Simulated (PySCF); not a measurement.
Isomers of C7H4FNO, one GFN2-xTB conformer each. Single-point energies are computed at PBE0/pcSseg-1 (PySCF, gas phase, no added dispersion term), electronic only.

Question: Rank them by PBE0/pcSseg-1 energy, lowest first (kcal/mol).
A. `Fc1cncc2occc12`
B. `[O:1]=[C:2]=[N:3][c:4]1[cH:5][cH:6][c:7]([F:8])[cH:9][cH:10]1` with C2–N3–C4–C5 179°
C. `[O:1]=[C:2]=[N:3][c:4]1[cH:5][cH:6][cH:7][c:8]([F:9])[cH:10]1` with C2–N3–C4–C5 0°
D. `C#Cc1cc[n+]([O-])cc1F`
E. `[N:1]#[C:2][c:3]1[cH:4][cH:5][cH:6][c:7]([OH:8])[c:9]1[F:10]` with C6–C7–O8–H 180°
F. `[O:1]=[C:2]=[N:3][c:4]1[cH:5][cH:6][cH:7][cH:8][c:9]1[F:10]` with C2–N3–C4–C5 180°
G. `N#C[C@@]12C=C[C@@H]1[C@H](F)C2=O`

Answer: C (0.0), B (0.4), F (0.6), A (16.9), E (17.2), G (78.6), D (92.3).

As drawn, the highest has an N–O linkage, which the lowest lacks. Neighbours under 2.5 kcal/mol apart (O=C=Nc1cccc(F)c1 and O=C=Nc1ccc(F)cc1; O=C=Nc1ccc(F)cc1 and O=C=Nc1ccccc1F; Fc1cncc2occc12 and N#Cc1cccc(O)c1F) can change places with a better method, another conformer or zero-point energy. GFN2-xTB itself gives, in the same order: 0.0, 0.1, 1.3, 11.6, 39.4, 92.6, 88.7. Both levels put the same isomer lowest; measured from each level's own lowest isomer, the values differ by up to 22.2 kcal/mol (N#Cc1cccc(O)c1F: 39.4 against 17.2).

Question: Which frontier levels, dipoles and rotational constants go with these structures?

Answer: 
```csv
SMILES,"HOMO (eV, PBE0/pcSseg-1)",LUMO (eV),dipole (D),"A, B, C (MHz)"
O=C=Nc1cccc(F)c1,-7.22,-1.04,2.06,"3605, 721.1, 600.9"
O=C=Nc1ccc(F)cc1,-6.98,-0.94,1.00,"5338, 640.9, 572.2"
O=C=Nc1ccccc1F,-7.12,-0.97,3.30,"3137, 944.7, 726.1"
Fc1cncc2occc12,-7.19,-1.28,2.84,"2300, 1480, 900.5"
N#Cc1cccc(O)c1F,-7.44,-1.78,4.07,"2263, 1216, 791.0"
N#C[C@@]12C=C[C@@H]1[C@H](F)C2=O,-7.78,-1.99,3.99,"2292, 1224, 998.7"
C#Cc1cc[n+]([O-])cc1F,-6.64,-2.05,3.04,"2989, 987.9, 742.5"
```

Question: As an exercise, what shares would exp(−E/RT) give at 500 K from these electronic energies alone (no entropy, no degeneracies)?

Answer: RT = 0.994 kcal/mol: O=C=Nc1cccc(F)c1 45.4 %, O=C=Nc1ccc(F)cc1 29.0 %, O=C=Nc1ccccc1F 25.6 %, Fc1cncc2occc12 under 0.1 %, N#Cc1cccc(O)c1F under 0.1 %, N#C[C@@]12C=C[C@@H]1[C@H](F)C2=O under 0.1 %, C#Cc1cc[n+]([O-])cc1F under 0.1 %.

Run times: 7 timed runs behind this (PBE0/pcSseg-1 NMR shielding; inputs of 14 atoms) took 27 to 58 s of wall time each (median 41 s), on one thread of various Arm Neoverse and Intel Xeon processors (where recorded). Some hosts were shared with other jobs, which can slow a run.
